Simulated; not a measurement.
Consider the formal exchange of groups at a C–Ga bond: `O=[CH][Ga]([OH])[OH]` + `C=COB(O)Cl` → `O[B-]1(Cl)OC=CC=[O+]1` + `[OH][GaH][OH]`.

Calculated with an electronic-structure code (gas phase, PBE0-D4/def2-TZVP geometries, no zero-point term in ΔE). CCSD(T)/CBS adds triple-zeta CCSD(T) − MP2 to the extrapolated MP2 energy (def2 sets, frozen cores). Functionals use def2-TZVPP. B3LYP here is the variant with VWN-RPA as its local correlation; programs differ in this. For Ga outer-core shells are correlated without core-valence functions, which leaves a few kJ/mol of doubt a bond. Scalar relativity is left out up to krypton. One conformer a species, not always the lowest.

`O=[CH][Ga]([OH])[OH]`:

```xyz
8

O     0.361    0.015   -2.386
C    -0.235    0.594   -1.517
Ga   -0.043   -0.024    0.398
O    -0.894    0.786    1.734
O     0.984   -1.408    0.849
H    -0.884    1.462   -1.774
H    -0.717    0.395    2.593
H     1.427   -1.819    0.104
```

`C=COB(O)Cl`:

```xyz
10

C    -0.488   -1.616    1.309
C    -0.131   -0.823    0.315
O    -0.148    0.537    0.456
B     0.218    1.374   -0.542
O     0.628    0.906   -1.744
Cl    0.141    3.109   -0.212
H    -0.806   -1.216    2.264
H    -0.466   -2.687    1.171
H     0.193   -1.185   -0.655
H     0.859    1.601   -2.364
```

`O[B-]1(Cl)OC=CC=[O+]1`:

Cartesian coordinates in Å:
```
O -0.011 2.325 -0.709
B -0.460 1.043 -0.445
Cl -2.241 0.713 -0.843
O -0.270 0.723 1.029
C 0.080 -0.432 1.427
C 0.500 -1.442 0.580
C 0.687 -1.095 -0.746
O 0.361 0.033 -1.232
H -0.692 2.882 -1.083
H 0.072 -0.569 2.508
H 0.799 -2.406 0.958
H 1.174 -1.775 -1.444
```

`[OH][GaH][OH]`:

Cartesian coordinates in Å:
```
O 0.149 0.048 -1.413
Ga -0.176 0.347 0.318
O 0.253 -1.041 1.341
H -0.070 0.776 -1.997
H -0.763 1.647 0.916
H 0.606 -1.777 0.835
```

Question: Is it downhill or uphill in electronic energy at CCSD(T)/CBS, and by how much? (Estimate.)

Answer: Computed: Downhill: ΔE = -75.5 kJ/mol.

Question: What do these levels give: PBE-D4, ωB97M-V, B3LYP, HF/def2-QZVPP, SCS-MP2/def2-QZVPP, MP2/CBS(def2)? (Best estimate.)

Answer: the program gave: PBE-D4 -90.0, ωB97M-V -85.2, B3LYP -66.6, HF/def2-QZVPP -59.4, SCS-MP2/def2-QZVPP -69.5, MP2/CBS(def2) -85.7 kJ/mol.

Largest T1 diagnostic among the species: 0.017.

The D4 term adds −12.2 kJ/mol with B3LYP and −6.3 kJ/mol with PBE0; it sums over pairs of atoms, weighted by their polarisabilities, and B3LYP, whose exchange is more repulsive, gets the larger term. From PBE to PBE0 (25 % exact exchange), in def2-TZVPP and without D4, ΔE moves by −6.8 kJ/mol.

Wall times of runs on species here (6 to 12 atoms): PBE-D4/def2-TZVPP single point (4 runs), 1 to 3.8 s each on 2 to 8 threads; B97M-V/def2-TZVPP single point (3 runs), 3.2 to 10 s each on 2 to 8 threads; wB97M-V/def2-TZVPP single point (4 runs), 4 to 16 s each on 2 to 8 threads; MP2/def2-QZVPP single point (3 runs), 5.5 to 20 s each on 4 to 8 threads; PBE0-D4/def2-TZVP relaxation (4 runs), 10 to 75 s each on 2 to 8 threads, plus one NVIDIA H100 GPU for one of the runs; CCSD(T)/def2-TZVPP single point (4 runs), 2.7 s to 5.4 min each on 2 to 8 threads, plus one NVIDIA H100 GPU for one of the runs. They ran on various AMD EPYC and Arm Neoverse processors. The hosts and some GPUs were shared, and the program was a development build.
